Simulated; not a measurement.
Reactions of C$_{2}$H$_{8}$FGeNO, SMILES `C[O][Ge]([CH3])([NH2])[F]`.

Program: an electronic-structure code. Geometries: PBE0-D4/def2-TZVP. ΔE: electronic, gas phase. CCSD(T)/CBS adds triple-zeta CCSD(T) − MP2 to the extrapolated MP2 energy (def2 sets, frozen cores). Functionals use def2-TZVPP. B3LYP here is the variant with VWN-RPA as its local correlation; programs differ in this. def2 core potentials past Kr. For Ge, Sn outer-core shells are correlated without core-valence functions, which leaves a few kJ/mol of doubt a bond. Scalar relativity is left out up to krypton. One conformer a species, not always the lowest.

```csv
reaction,B3LYP-D4 (kJ/mol),r2SCAN-D4 (kJ/mol),MP2/CBS(def2) (kJ/mol),CCSD/CBS(def2) (kJ/mol)
`C[O][Ge]([CH3])([NH2])[F]` + `SCBCl` → `C[O][Ge]([CH3])([F])[SH]` + `NCBCl`,-13,-14,-5,-4
`C[O][Ge]([CH3])([NH2])[F]` + `C[S][SnH3]` → `C[S][SnH2][CH3]` + `[CH3][Ge]([NH2])([OH])[F]`,-76,-81,-101,-90
`C[O][Ge]([CH3])([NH2])[F]` + `CC[N](C)[SnH]([F])[Cl]` → `CC[N](C)[Ge]([CH3])([F])[O]C` + `[NH2][SnH]([F])[Cl]`,6,8,12,11
`C[O][Ge]([CH3])([NH2])[F]` + `[NH2][GeH2][O][SiH](N)Cl` → `C[O][Ge]([CH3])([NH2])[Cl]` + `[NH2][GeH2][O][SiH](N)F`,-56,-55,-57,-57
`C[O][Ge]([CH3])([NH2])[F]` + `CSS[SiH3]` → `C[SiH2]SSC` + `[CH3][Ge]([NH2])([OH])[F]`,-97,-104,-113,-104
```

(1) Give the CCSD(T)/CBS values in the same order. (An estimate is asked.)

Largest T1 diagnostic: 0.013, for `[NH2][SnH]([F])[Cl]`.

Results:

(1) The program gave: -6, -91, 11, -56, -105 kJ/mol.

Wall times of runs on species here (7 to 23 atoms): PBE0-D4/def2-TZVPP single point (15 runs), 2.2 to 13 s each on 2 to 5 threads, plus one NVIDIA H100 GPU for 8 of the runs; PBE0-D4/def2-TZVP vibrational analysis (8 runs), 88 s to 3 min each on 2 to 4 threads, plus one NVIDIA H100 GPU for 2 of the runs. They ran on various AMD EPYC, Arm Neoverse and Intel Xeon processors (where recorded). Some hosts and some GPUs were shared with other jobs. The program was a development build.
